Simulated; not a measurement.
Results of a calculation; reference values are marked as such.
Correlation energies from several functionals, in hartree. Species: Ra+ [Rn] 7s1; Hg [Hg]; Cn [Rn] 5f14 6d10 7s2; Ce47+ [Ne] 3s1; Rg [Rn] 5f14 6d10 7s1. Code: a radial shooting solver on a logarithmic mesh with Libxc functionals. Model: non-relativistic Kohn-Sham, exchange-only LDA, spin-polarised, spherical densities, point nucleus. Every spin shell is full or empty, so the densities are truly spherical. Functionals are evaluated on that one density, not self-consistently.

[
 {"functional": "PW92", "Ra+": "-9.1453", "Hg": "-8.3188", "Cn": "-12.201", "Ce47+": "-1.4201", "Rg": "-12.082"},
 {"functional": "PZ", "Ra+": "-9.1561", "Hg": "-8.3257", "Cn": "-12.219", "Ce47+": "-1.4242", "Rg": "-12.099"},
 {"functional": "Chachiyo", "Ra+": "-9.0489", "Hg": "-8.2271", "Cn": "-12.082", "Ce47+": "-1.4111", "Rg": "-11.963"},
 {"functional": "PBE", "Ra+": "-5.4019", "Hg": "-4.8986", "Cn": "-7.4162", "Ce47+": "-0.46291", "Rg": "-7.3444"},
 {"functional": "PBEsol", "Ra+": "-6.0424", "Hg": "-5.4844", "Cn": "-8.2389", "Ce47+": "-0.55846", "Rg": "-8.1585"},
 {"functional": "LYP", "Ra+": "-4.7314", "Hg": "-4.3429", "Cn": "-6.2563", "Ce47+": "-0.55872", "Rg": "-6.1961"},
 {"functional": "P86", "Ra+": "-6.0752", "Hg": "-5.5063", "Cn": "-8.2904", "Ce47+": "-0.83999", "Rg": "-8.2068"},
 {"functional": "PW91", "Ra+": "-5.7939", "Hg": "-5.2536", "Cn": "-7.9206", "Ce47+": "-0.57855", "Rg": "-7.8438"},
 {"functional": "TPSS", "Ra+": "-5.3976", "Hg": "-4.8970", "Cn": "-7.4112", "Ce47+": "-0.46504", "Rg": "-7.3376"},
 {"functional": "revTPSS", "Ra+": "-5.4424", "Hg": "-4.9400", "Cn": "-7.4633", "Ce47+": "-0.47051", "Rg": "-7.3881"},
 {"functional": "SCAN", "Ra+": "-5.4391", "Hg": "-4.9435", "Cn": "-7.4754", "Ce47+": "-0.47108", "Rg": "-7.4009"},
 {"functional": "B95", "Ra+": "-6.7343", "Hg": "-6.0705", "Cn": "-9.2830", "Ce47+": "-0.76559", "Rg": "-9.1853"},
 {"functional": "Tao-Mo", "Ra+": "-5.2839", "Hg": "-4.7892", "Cn": "-7.2878", "Ce47+": "-0.42700", "Rg": "-7.2164"}
]

Time and hardware: 5 timed runs behind this took 0.22 to 0.85 s of wall time each (median 0.71 s), on one thread (processor not recorded).
